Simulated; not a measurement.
All-electron atom: the cerium ion Ce3+ in [Kr] 4d10 4f1 5p6 5d2 (not the ground configuration).

Method: Dirac Kohn-Sham, PBE, spin-unpolarised, spherical densities, point nucleus; open shells fill j = l - 1/2 first; computed with a radial shooting solver on a logarithmic mesh with Libxc functionals.

Energy parts (hartree):
| part | energy |
|---|---|
| total | -8860.8597 |
| kinetic | 9506.9275 |
| electron-nucleus | -21522.7646 |
| Hartree | 3364.0360 |
| exchange-correlation | -209.0587 |

Orbitals (lengths in bohr, moments of r in powers of bohr; <r^-3> diverges for s and p1/2):
1s1/2: occ. 2; eigenvalue (hartree) -1479.829; <r^4> 1.775e-06; <r> 0.02457; <1/r> 63.36
2s1/2: occ. 2; eigenvalue (hartree) -237.8081; <r^4> 0.0002922; <r> 0.1047; <1/r> 14.93
2p1/2: occ. 2; eigenvalue (hartree) -224.5792; <r^4> 0.0001839; <r> 0.08795; <1/r> 14.92
2p3/2: occ. 4; eigenvalue (hartree) -208.1657; <r^4> 0.0002293; <r^-3> 7087; <r> 0.09415; <1/r> 13.51
3s1/2: occ. 2; eigenvalue (hartree) -52.10858; <r^4> 0.01191; <r> 0.2783; <1/r> 5.390
3p1/2: occ. 2; eigenvalue (hartree) -46.50918; <r^4> 0.01109; <r> 0.2680; <1/r> 5.302
3p3/2: occ. 4; eigenvalue (hartree) -43.28330; <r^4> 0.01310; <r^-3> 1430; <r> 0.2802; <1/r> 4.952
3d3/2: occ. 4; eigenvalue (hartree) -33.49878; <r^4> 0.01003; <r^-3> 234.5; <r> 0.2513; <1/r> 4.817
3d5/2: occ. 6; eigenvalue (hartree) -32.80611; <r^4> 0.01057; <r^-3> 213.3; <r> 0.2551; <1/r> 4.728
4s1/2: occ. 2; eigenvalue (hartree) -11.45065; <r^4> 0.3043; <r> 0.6369; <1/r> 2.234
4p1/2: occ. 2; eigenvalue (hartree) -9.37009; <r^4> 0.3563; <r> 0.6555; <1/r> 2.131
4p3/2: occ. 4; eigenvalue (hartree) -8.67629; <r^4> 0.4180; <r^-3> 308.8; <r> 0.6825; <1/r> 2.017
4d3/2: occ. 4; eigenvalue (hartree) -5.25852; <r^4> 0.6374; <r^-3> 42.16; <r> 0.7361; <1/r> 1.802
4d5/2: occ. 6; eigenvalue (hartree) -5.13647; <r^4> 0.6704; <r^-3> 37.99; <r> 0.7456; <1/r> 1.773
5s1/2: occ. 0; eigenvalue (hartree) -2.51251; <r^4> 8.595; <r> 1.478; <1/r> 0.9020
5p1/2: occ. 2; eigenvalue (hartree) -1.91766; <r^4> 13.04; <r> 1.628; <1/r> 0.8106
5p3/2: occ. 4; eigenvalue (hartree) -1.80404; <r^4> 15.29; <r^-3> 50.49; <r> 1.694; <1/r> 0.7726
4f5/2: occ. 1; eigenvalue (hartree) -1.29445; <r^4> 3.662; <r^-3> 4.718; <r> 1.003; <1/r> 1.278
4f7/2: occ. 0; eigenvalue (hartree) -1.28100; <r^4> 3.774; <r^-3> 4.602; <r> 1.010; <1/r> 1.269
5d3/2: occ. 2; eigenvalue (hartree) -0.97948; <r^4> 47.73; <r^-3> 4.725; <r> 2.206; <1/r> 0.5845
5d5/2: occ. 0; eigenvalue (hartree) -0.96593; <r^4> 49.94; <r^-3> 4.261; <r> 2.232; <1/r> 0.5770
6p1/2: occ. 0; eigenvalue (hartree) -0.65172; <r^4> 330.0; <r> 3.720; <1/r> 0.3466
6p3/2: occ. 0; eigenvalue (hartree) -0.62861; <r^4> 372.3; <r^-3> 10.38; <r> 3.838; <1/r> 0.3348

The highest occupied level is 5d3/2 at -26.653 eV. The configuration is held as typed, so some empty levels lie below it. Summed over all electrons, <r^2> = 43.14 bohr^2, which gives a Langevin (diamagnetic) susceptibility term of -34.2 x 10^-6 cm^3/mol.

Timing: the run behind this needed 0.16 s on one thread of Arm Neoverse V2. The host was shared with other jobs.
